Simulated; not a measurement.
Consider the ligand exchange at the Si–O bond: `OCO[SiH3]` + `[OH][Zn][O][SiH3]` → `[SiH3][O][Zn][O][SiH3]` + `OCO`.

Program: an electronic-structure code. Geometries: PBE0-D4/def2-TZVP. ΔE: electronic, gas phase. CBS: MP2 limit from def2 TZ/QZ plus the TZ coupled-cluster correction, frozen cores. This one scheme is used for every species. DFT in def2-TZVPP. B3LYP here is the variant with VWN-RPA as its local correlation; programs differ in this. Scalar relativity is left out up to krypton. One conformer a species, not always the lowest.

`OCO[SiH3]`:

```xyz
10

O    -1.000   -1.687    1.218
C    -0.049   -0.773    0.809
O    -0.537   -0.016   -0.270
Si    0.260    1.254   -0.947
H    -1.184   -2.280    0.483
H     0.886   -1.269    0.502
H     0.147   -0.130    1.674
H    -0.611    1.764   -2.029
H     0.515    2.316    0.065
H     1.573    0.821   -1.504
```

`[OH][Zn][O][SiH3]`:

Cartesian coordinates in Å:
```
O -1.153 1.214 2.793
Zn -0.734 0.701 1.160
O -0.363 0.354 -0.519
Si 0.642 -0.488 -1.476
H -1.287 0.502 3.421
H 0.356 -0.157 -2.897
H 2.071 -0.167 -1.192
H 0.468 -1.958 -1.290
```

`[SiH3][O][Zn][O][SiH3]`:

Cartesian coordinates in Å:
```
Si 2.049 0.887 -2.136
O 1.222 -0.334 -1.452
Zn -0.040 -0.681 -0.290
O -1.309 -1.164 0.814
Si -2.040 -0.734 2.201
H 1.155 1.757 -2.954
H 3.104 0.323 -3.019
H 2.698 1.749 -1.107
H -2.612 0.640 2.112
H -3.142 -1.691 2.484
H -1.086 -0.752 3.347
```

`OCO`:

Z-matrix (Å, degrees):
```
C
O 1 1.397
O 1 1.396 2 112.9
H 1 1.095 2 105.2 3 -122.5
H 1 1.095 2 112.0 3 118.6
H 2 0.962 1 107.9 3 -61.7
H 3 0.962 1 107.9 2 -61.7
```

```csv
level,ΔE (kcal/mol),difference from CCSD(T)/CBS
r2SCAN-D4,-6.9,0.9
ωB97X-V,-7.4,0.4
B2PLYP,-7.4,0.4
r2SCAN,-6.9,0.9
PBE0,-7.3,0.5
B3LYP,-7.1,0.7
HF/def2-TZVPP,-10.0,-2.2
MP2/def2-TZVPP,-7.7,0.1
SCS-MP2/def2-TZVPP,-8.1,-0.3
CCSD/CBS(def2),-8.1,-0.3
CCSD(T)/CBS,-7.8,0
```

Largest T1 diagnostic among the species: 0.016.

From PBE to PBE0 (25 % exact exchange), in def2-TZVPP and without D4, ΔE moves by −1.3 kcal/mol. In def2-TZVPP, CCSD(T) changes the Hartree–Fock value by +2.0 kcal/mol (the triples alone add +0.3 kcal/mol) and MP2 changes it by +2.3 kcal/mol.

CCSD(T)/CBS has its own doubt, a few kJ/mol, so smaller differences from it don't rank the levels.

Wall-clock times of runs on species here (7 to 11 atoms): PBE0-D4/def2-TZVPP single point (4 runs), 1 to 4.8 s each on 2 to 4 threads, plus one NVIDIA H100 GPU for one of the runs; wB97X-V/def2-TZVPP single point (4 runs), 2.7 to 10 s each on 2 to 4 threads, plus one NVIDIA H100 GPU for one of the runs; PBE0-D4/def2-TZVP relaxation (4 runs), 6 to 67 s each on 2 to 4 threads, plus one NVIDIA H100 GPU for one of the runs; PBE0-D4/def2-TZVP vibrational analysis (3 runs), 68 s to 2.7 min each on 2 to 4 threads, plus one NVIDIA H100 GPU for one of the runs. They ran on various AMD EPYC and Arm Neoverse processors. The hosts and some GPUs were shared, and the program was a development build.
